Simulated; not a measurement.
Consider the redistribution: `O[SiH](O)N[SiH2]F` + `F[SiH2][CH2][AlH2]` → `O[SiH](O)C[SiH2]F` + `F[SiH2][NH][AlH2]`.

Isolated molecules relaxed with PBE0-D4/def2-TZVP; ΔE leaves out vibrations. CBS: MP2 limit from def2 TZ/QZ plus the TZ coupled-cluster correction, frozen cores. DFT in def2-TZVPP. B3LYP here is the variant with VWN-RPA as its local correlation; programs differ in this. One conformer a species, not always the lowest.

| level | ΔE (kJ/mol) | difference from CCSD(T)/CBS |
| --- | --- | --- |
| r2SCAN-D4 | -36.0 | -0.7 |
| PBE0-D4 | -34.7 | 0.6 |
| B3LYP-D4 | -37.2 | -1.9 |
| PBE | -35.3 | 0.0 |
| r2SCAN | -35.8 | -0.5 |
| PBE0 | -33.8 | 1.5 |
| CCSD/def2-TZVPP | -36.0 | -0.7 |
| HF/CBS(def2) | -31.1 | 4.2 |
| MP2/CBS(def2) | -35.9 | -0.6 |
| CCSD/CBS(def2) | -34.6 | 0.7 |
| CCSD(T)/CBS | -35.3 | 0 |

Largest T1 diagnostic among the species: 0.012.

In def2-TZVPP, CCSD(T) changes the Hartree–Fock value by −4.8 kJ/mol (the triples alone add −0.6 kJ/mol) and MP2 changes it by −5.4 kJ/mol.

CCSD(T)/CBS has its own doubt, a few kJ/mol and more with outer-core shells, so smaller differences from it don't rank the levels.

Wall times of runs on species here: PBE0-D4/def2-TZVP vibrational analysis (2 runs), 1.7 to 2.9 min each. They ran on 2 threads of Arm Neoverse V1 or Arm Neoverse V2. Shared hosts; development build.
